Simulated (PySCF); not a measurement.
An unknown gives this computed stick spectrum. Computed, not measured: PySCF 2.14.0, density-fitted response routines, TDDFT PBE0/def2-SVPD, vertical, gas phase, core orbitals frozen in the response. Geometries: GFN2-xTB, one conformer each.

| state | λ (nm) | f |
| --- | --- | --- |
| S1 | 298.5 | 0.0009 |
| S2 | 257.3 | 0.0009 |
| S3 | 236.8 | 0.097 |
| S4 | 228.1 | 0.113 |
| S5 | 217.3 | 0.0032 |
| S6 | 212.8 | 0.0047 |
| S7 | 211.1 | 0.012 |
| S8 | 200.3 | 0.0029 |

Triplets computed (Tamm–Dancoff): 3.28, 3.92, 4.53 eV.

Orbital energies (eV): HOMO-3 -9.00, HOMO-2 -7.93, HOMO-1 -7.59, HOMO -7.18, LUMO -1.70, LUMO+1 -0.33, LUMO+2 -0.02.

**Question.** Which candidate is it?
A. `C=CCCC(F)(F)F`
B. `FC(F)C1(F)CCC1`
C. `C#CC1=CC[C@@H](F)[S@@]1=O`
D. `Cc1cscc(F)c1=O`

**Answer.** C. Its S1 lies at 4.15 eV; the nearest of the others has S1 at 3.86 eV. S1 is HOMO→LUMO (97%). Löwdin shares by element: HOMO oxygen 51%, sulfur 29%, carbon 11% or more; LUMO carbon 74% or more (atoms not listed hold the other 26%). At the same level the other candidates give, for their lowest levels:
- `FC(F)C1(F)CCC1`: 147 nm (f 0.008); 144 nm (f 0.019); 140 nm (f 0.008); 138 nm (f 0.028); 137 nm (f 0.026); T1 8.10 eV; HOMO -8.95, LUMO 0.70 eV
- `C=CCCC(F)(F)F`: 167 nm (f 0.034); 163 nm (f 0.456); 157 nm (f 0.003); 152 nm (f 0.000); 152 nm (f 0.011); T1 4.48 eV; HOMO -7.89, LUMO 0.01 eV
- `Cc1cscc(F)c1=O`: 321 nm (f 0.000); 262 nm (f 0.216); 246 nm (f 0.060); 239 nm (f 0.000); 216 nm (f 0.000); T1 3.02 eV; HOMO -7.03, LUMO -1.91 eV

Cost: 4 timed runs behind this (TDDFT PBE0/def2-SVPD; inputs of 14 to 15 atoms) needed 34 to 90 s of wall time each, on one thread of various Arm Neoverse and Intel Xeon processors (where recorded). Some hosts were shared with other jobs, which can slow a run.
